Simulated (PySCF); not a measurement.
C2H7N2, doublet, geometry from GFN2-xTB. Base run: CAMB3LYP/def2-SV(P) run with PySCF.

Geometry (Å):
```xyz
11

N      1.9026    -0.1691    -0.4136
C      0.7248    -0.1680     0.3241
C     -0.5777     0.2185    -0.3909
N     -1.7099     0.0185     0.4957
H      1.7259    -0.2008    -1.4159
H      0.8873     0.4572     1.2167
H      0.5847    -1.1871     0.7353
H     -0.7175    -0.4295    -1.2625
H     -0.4792     1.2571    -0.7534
H     -1.6516     0.6450     1.2918
H     -2.5812     0.2094     0.0143
```
Charge 0, spin multiplicity 2.
Orbitals are unrestricted.
All else is at PySCF's defaults.
Base energy -189.58062 Eh.

Variants of this job, named by their change:

```
change                                ΔE vs base (mEh)  grid points  electrons on the grid
------------------------------------  ----------------  -----------  ---------------------
base                                             0.000       124696               32.99997
grids.level = 2                                  0.001        82008               32.99996
grids.level = 0                                 27.290         8640               32.99690
grids.prune = dft.gen_grid.sg1_prune             0.030        55480               32.99965
grids.radi_method = mura_knowles                 0.000       119728               32.99997
grids.atom_grid = (50, 194)                      0.031        72528               32.99973
grids.radi_method = gauss_chebyshev              0.000       122288               32.99997
grids.becke_scheme = stratmann                   0.000       124696               32.99997
grids.prune = off                                0.000       196304               32.99997
grids.level = 1                                  0.025        37904               32.99979
grids.radi_method = delley                       0.000       135208               32.99997
```

Open shells are given as the SCF converged; they aren't shown to be the lowest states, and a large step between rows can be another state.
